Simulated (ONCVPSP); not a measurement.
Plane-wave convergence, ONCV potential for H

ONCVPSP 4.0.1 input, shortened (lines: element, Z, core and valence counts, functional; n l f; lmax; l rc ep ncon nbas qcut; lloc lpopt rc5 dvloc0; l nproj debl; icmod fcfact rcfact), PBE, scalar-relativistic:

```
  H 1.00    0    1        4      upf
    1    0    1.00
    1
    0    1.30    0.00    4    7    4.80
    1    1.25    0.10    4    9    7.30
    4    5    0.95    2.00
    0    2    4.00
    1    2    3.10
    0    0.00    0.00
```

Question: For each optimised wave give the share of its norm inside rc, the residual kinetic energy above qcut (Ha) and the cutoffs (Ha) for errors of 10, 1, 0.1 and 0.01 mHa per electron.

Answer:

| wave | norm inside rc | residual KE | 10 mHa | 1 mHa | 0.1 mHa | 0.01 mHa |
| --- | --- | --- | --- | --- | --- | --- |
| 1s | 0.442 | 1.1e-03 | 6.6 | 12.0 | 56.0 | 72.0 |
| s projector 2 | 0.088 | 6.9e-03 | 10.4 | 18.0 | 71.2 | 95.0 |
| p projector 1 | 0.010 | 4.2e-08 | 0.6 | 2.0 | 5.3 | 11.3 |
| p projector 2 | 0.125 | 7.9e-06 | 6.7 | 12.7 | 19.6 | 26.0 |

The occupied waves need 12 Ha and 56 Ha for 1 and 0.1 mHa.

Time and hardware: the ONCVPSP run behind this needed 2 s of wall time on one thread (processor not recorded).
